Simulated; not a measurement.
```yaml
crystal:
  periodic: [false, false, false]
  atoms:
    - {symbol: F, position_ang: [1.716399, 0.639408, -0.881534]}
    - {symbol: C, position_ang: [0.894439, 1.002598, 0.158391]}
    - {symbol: S, position_ang: [0.431366, -0.419402, 1.170371]}
    - {symbol: Ga, position_ang: [-1.159996, -1.293972, -0.074365]}
    - {symbol: H, position_ang: [0.012805, 1.488842, -0.261279]}
    - {symbol: H, position_ang: [1.442070, 1.694059, 0.801467]}
    - {symbol: H, position_ang: [-1.594859, -0.454253, -1.317302]}
    - {symbol: H, position_ang: [-1.742223, -2.657281, 0.404251]}
basis:
  gaussian: {orbitals: x2c-TZVPPall, point_charges: [{charge: 0.50, position_ang: [5.252, 0.775, -0.590]}]}
magnetization: {spin_polarized: true, initial_magnetization: 1}
hamiltonian: {xc: {name: r2SCAN50}, dispersion: d4, pseudopotentials: {relativity: none}}
accuracy: high
```

```sh
$ dft run in.yaml --threads 4 --pin off --events-out ev --progress --plain --max-ram 10444MiB
```

**Question.** How does the program answer? (Best estimate.)

**Answer.** Computed: The program refused the input.
```
Error: a molecule whose nuclei and cores have a total charge of 66 cannot have a net charge of 0 together with 1 unpaired electrons
```
